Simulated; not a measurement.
Relaxations of different proposals for one formula. GaF3. Multiplicity 1 throughout.

Level of theory: PBE/def2-TZVP, restricted as run.

```json
[
 {"": "A", "start": "pyramidal, angles summing to 284°", "first stationary point": "minimum", "final structure": "same bonds, trigonal planar", "point group": "D3h", "ΔE (kcal/mol)": "0.0"},
 {"": "B", "start": "T-shaped", "first stationary point": "minimum", "final structure": "same bonds, trigonal planar", "point group": "D3h", "ΔE (kcal/mol)": "0.0"},
 {"": "C", "start": "trigonal planar", "first stationary point": "minimum", "final structure": "same bonds, trigonal planar", "point group": "D3h", "ΔE (kcal/mol)": "0.0"}
]
```

ΔE is the electronic energy of the final structure above the lowest one found. Bonds are judged by distance (1.2 times the sum of covalent radii, 1.32 for bridging hydrogen, 1.5 where pieces are held stiffly; atoms across a flat four-ring of two O, N, S or halogen bridges, and doubly bridged s-block atoms, are not joined). A few starts can't show that the lowest structure is among them.
